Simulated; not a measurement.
Consider the substitution at a C–Si bond: `O[SiH2]C=S` + CH₃SH → `CSC=S` + `O[SiH3]`.

Calculated with an electronic-structure code (gas phase, PBE0-D4/def2-TZVP geometries, no zero-point term in ΔE). CCSD(T)/CBS is the MP2 limit (def2-TZVPP, def2-QZVPP) plus CCSD(T) − MP2 in def2-TZVPP, frozen cores. This one scheme is used for every species. DFT in def2-TZVPP. Each species was taken in one conformer, which may not be the lowest.

| level | ΔE (kJ/mol) |
| --- | --- |
| revPBE-D4 | -11.0 |
| ωB97X-V | 6.1 |

(1) What does CCSD(T)/CBS give? (An estimate is asked.)

Largest T1 diagnostic among the species: 0.016.

## Answers

(1) Computed: +8.3 kJ/mol. The listed levels differ from it by -19.3, -2.2 kJ/mol.

Leaving LDA and LC-ωPBE aside and taking each functional with its dispersion term where it has one, the values, not all of them listed here, spread over 19.2 kJ/mol, from revPBE-D4 to ωB97M-V. From r2SCAN to r2SCAN0 (25 % exact exchange), in def2-TZVPP and without D4, ΔE moves by +6.7 kJ/mol.

CCSD(T)/CBS has its own doubt, a few kJ/mol and more with outer-core shells, so smaller differences from it don't rank the levels.

Wall times of runs on species here (6 to 8 atoms): revPBE-D4/def2-TZVPP single point (4 runs), 0.3 to 3.2 s each; PBE0-D4/def2-TZVP vibrational analysis (4 runs), 7.5 s to 2.2 min each. They ran on 2 to 4 threads of Arm Neoverse V1 or Intel Xeon 6975P-C (where recorded). Some hosts were shared with other jobs. The program was a development build.
